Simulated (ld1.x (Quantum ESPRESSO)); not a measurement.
# Scattering properties, TM potential for Te (Z = 52)

tellurium (Te), norm-conserving Troullier–Martins (Kleinman–Bylander form), made with ld1.x (Quantum ESPRESSO) 7.5 (PBE, scalar-relativistic). Core [Ar] 3d10 4s2, reference 4p6 4d10 5s2 5p2 (charge +2). Waves: 4p (bound): rc 1.50 bohr; 4d (bound): rc 1.10 bohr; 5s (bound): rc 1.60 bohr. Local part: the s channel. Core correction: a·sin(br)/r model core inside 0.50 bohr.

Occupied shells without a wave of their own: 5p. They enter only through the test configuration that unscreens the potential, and ld1.x also counts them in the model core charge.

The phase is arctan(r·u′/u) with u = r·R(r), unwrapped; energies in Ry, scanned from -12 to 5 Ry. A pole is an energy at which the radial function vanishes at the test radius. The pseudo phase is shifted by a multiple of π to meet the all-electron one at the reference energy, and phase errors are pseudo minus all-electron; the curves can meet again beyond the range given. Levels narrower than the energy grid can be missing from the lists of poles.

| channel | radius (bohr) | reference energy (Ry) | poles, all-electron | poles, pseudo | unbroken range about the reference energy with phases within 0.05 rad | phase error 1 Ry above the reference energy (rad) |
| --- | --- | --- | --- | --- | --- | --- |
| s | 1.74 | -2.40 | 4.14 | 2.62 | below 1.9 | -0.013 |
| p | 1.74 | -9.84 | -9.64 | -9.64 | -10.0 to -4.8 | +0.009 |
| d | 1.74 | -4.48 | -3.91 | -3.88 | -4.9 to -1.4 | +0.014 |

The potential misses its own reference levels by up to 3.3 eV, so it is not fit for use. ld1.x takes every shell without a wave as core, so the model core holds the 5p electrons as well and exchange and correlation see them twice. This cancels in the reference configuration, but the file is broken for other ones, and its errors say nothing about a proper core correction.

Phases in the d channel:

| E (Ry) | all-electron | pseudo |
| --- | --- | --- |
| -12.00 | 1.383 | 1.386 |
| -11.76 | 1.380 | 1.384 |
| -11.52 | 1.377 | 1.381 |
| -11.28 | 1.375 | 1.378 |
| -11.04 | 1.371 | 1.375 |
| -10.80 | 1.368 | 1.373 |
| -10.56 | 1.365 | 1.369 |
| -10.32 | 1.361 | 1.366 |
| -10.08 | 1.357 | 1.362 |
| -9.84 | 1.353 | 1.359 |
| -9.60 | 1.349 | 1.355 |
| -9.36 | 1.344 | 1.350 |
| -9.12 | 1.339 | 1.345 |
| -8.88 | 1.334 | 1.340 |
| -8.64 | 1.328 | 1.335 |
| -8.40 | 1.321 | 1.329 |
| -8.16 | 1.314 | 1.322 |
| -7.92 | 1.306 | 1.314 |
| -7.68 | 1.296 | 1.306 |
| -7.44 | 1.286 | 1.296 |
| -7.20 | 1.274 | 1.285 |
| -6.96 | 1.259 | 1.271 |
| -6.72 | 1.242 | 1.255 |
| -6.48 | 1.220 | 1.235 |
| -6.24 | 1.192 | 1.208 |
| -6.00 | 1.153 | 1.172 |
| -5.76 | 1.097 | 1.120 |
| -5.52 | 1.007 | 1.035 |
| -5.28 | 0.838 | 0.875 |
| -5.04 | 0.443 | 0.494 |
| -4.80 | -0.432 | -0.403 |
| -4.56 | -1.112 | -1.111 |
| -4.32 | -1.385 | -1.383 |
| -4.08 | -1.514 | -1.509 |
| -3.84 | -1.590 | -1.581 |
| -3.60 | -1.640 | -1.628 |
| -3.36 | -1.677 | -1.662 |
| -3.12 | -1.706 | -1.688 |
| -2.88 | -1.731 | -1.709 |
| -2.64 | -1.752 | -1.728 |
| -2.40 | -1.772 | -1.744 |
| -2.16 | -1.791 | -1.758 |
| -1.92 | -1.809 | -1.772 |
| -1.68 | -1.827 | -1.786 |
| -1.44 | -1.846 | -1.798 |
| -1.20 | -1.865 | -1.811 |
| -0.96 | -1.885 | -1.824 |
| -0.72 | -1.907 | -1.837 |
| -0.48 | -1.931 | -1.850 |
| -0.24 | -1.958 | -1.864 |
| 0.00 | -1.988 | -1.879 |
| 0.24 | -2.021 | -1.894 |
| 0.48 | -2.060 | -1.911 |
| 0.72 | -2.106 | -1.929 |
| 0.96 | -2.160 | -1.948 |
| 1.20 | -2.226 | -1.969 |
| 1.44 | -2.306 | -1.992 |
| 1.68 | -2.405 | -2.018 |
| 1.92 | -2.529 | -2.046 |
| 2.16 | -2.683 | -2.079 |
| 2.40 | -2.869 | -2.115 |
| 2.64 | -3.084 | -2.157 |
| 2.88 | -3.313 | -2.205 |
| 3.12 | -3.532 | -2.261 |
| 3.36 | -3.726 | -2.326 |
| 3.60 | -3.886 | -2.403 |
| 3.84 | -4.016 | -2.494 |
| 4.08 | -4.119 | -2.600 |
| 4.32 | -4.202 | -2.725 |
| 4.56 | -4.270 | -2.867 |
| 4.80 | -4.325 | -3.025 |

Timing: the run behind this took 2.5 s of wall time on one thread (processor not recorded).
